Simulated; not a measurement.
Task: Coulomb parameter of the 4f shell of the gadolinium ion Gd2+ in the model configuration [Xe] 4f7 5d1, as a second difference U = [E(n + 1) + E(n - 1) - 2 E(n)] / (1)^2 with all orbitals relaxed. "Bare": the charge of the atom changes with n. "Screened": the 5d shell takes up the change at fixed total charge, which measures U(4f,4f) + U(5d,5d) - 2 U(4f,5d). All-electron calculation, scalar-relativistic Kohn-Sham, PBE, spin-unpolarised, spherical densities, finite nucleus; Fermi nuclear charge, rms radius 5.1569 fm. Program: a radial shooting solver on a logarithmic mesh with Libxc functionals. Estimate both.

Result: U(bare) = 16.785 eV, U(screened by 5d) = 4.857 eV, against the Slater integral F0(4f,4f) = 29.541 eV with frozen orbitals.

Cost: 5 timed runs behind this needed 0.14 to 0.17 s of wall time each (median 0.14 s), on one thread (processor not recorded).
